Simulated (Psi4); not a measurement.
HCl2FSSi, singlet, at a GFN2-xTB geometry.

Psi4 was given this input:
```
memory 2 GB

molecule mol {
0 1
  F    -0.389309    0.406653    1.709941
  Si   -0.085924    0.048783    0.167553
  S     1.828211   -0.909532    0.143617
  Cl   -1.491274   -1.215470   -0.444662
  Cl   -0.098167    1.811831   -0.778515
  H     2.475850    0.071530    0.760931
}

set basis sto-3g
set reference rks

energy('cam-b3lyp')
print_variables()
```

Task: Give the number of basis functions at the level CAM-B3LYP/STO-3G run with Psi4.

Result: 42

Task: Give the nuclear repulsion energy at the level CAM-B3LYP/STO-3G.

Result: 449.5100 Eh

Task: Predict the total energy from CAM-B3LYP/STO-3G.

Result: -1689.3241 Eh

Task: Estimate the dipole moment that CAM-B3LYP/STO-3G returns for this input.

Result: 2.17 D
